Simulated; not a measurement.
C5H5F3Ti⁺, that is TiCpF3 with one electron fewer. The state is a doublet with charge 1. Geometry r2SCAN-D4/def2-SVP, that of the neutral singlet; atoms count from 1.

| atom | x (Å) | y (Å) | z (Å) |
| --- | --- | --- | --- |
| Ti1 | -0.4448 | -1.2086 | -0.0930 |
| C2 | 1.1307 | 0.4465 | -0.7429 |
| C3 | 1.2246 | 0.3116 | 0.6679 |
| C4 | -0.0105 | 0.7216 | 1.2305 |
| C5 | -0.8664 | 1.1230 | 0.1670 |
| C6 | -0.1606 | 0.9565 | -1.0500 |
| H7 | 1.8962 | 0.1638 | -1.4674 |
| H8 | 2.0694 | -0.1088 | 1.2141 |
| H9 | -0.2813 | 0.6831 | 2.2867 |
| H10 | -1.9053 | 1.4388 | 0.2706 |
| H11 | -0.5606 | 1.1169 | -2.0516 |
| F12 | -1.9247 | -1.4886 | 0.8109 |
| F13 | 0.6613 | -2.4432 | 0.4889 |
| F14 | -0.8280 | -1.7126 | -1.7316 |

(1) Estimate the Mulliken populations from the PBE0/def2-TZVP orbitals of the program.

(2) Where does the spin sit?

(3) And the Mayer bond orders between bonded heavy atoms (over 0.3)?

Results:

(1) 
```tsv
atom	charge (e)	spin (α − β)	d electrons
Ti1	1.19	0.06	2.09
C2	0.03	0.49	–
C3	-0.13	-0.13	–
C4	-0.01	0.36	–
C5	-0.06	0.21	–
C6	-0.11	-0.03	–
H7	0.23	-0.02	–
H8	0.22	0.00	–
H9	0.23	-0.01	–
H10	0.23	-0.01	–
H11	0.23	0.00	–
F12	-0.34	0.05	–
F13	-0.36	0.00	–
F14	-0.35	0.02	–
```
Mulliken values and Mayer orders depend strongly on the basis.

(2) Summed by element: Ti 0.06, C 0.90, H -0.04, F 0.08, of 1 unpaired in all. Largest on single atoms: C2 0.49, C4 0.36, C5 0.21.

(3) Ti1–C3 0.30 (2.38 Å); Ti1–F12 1.06 (1.76 Å); Ti1–F13 1.05 (1.76 Å); Ti1–F14 1.05 (1.76 Å); C2–C3 1.20 (1.42 Å); C2–C6 1.13 (1.42 Å); C3–C4 1.36 (1.42 Å); C4–C5 1.08 (1.42 Å); C5–C6 1.45 (1.42 Å).
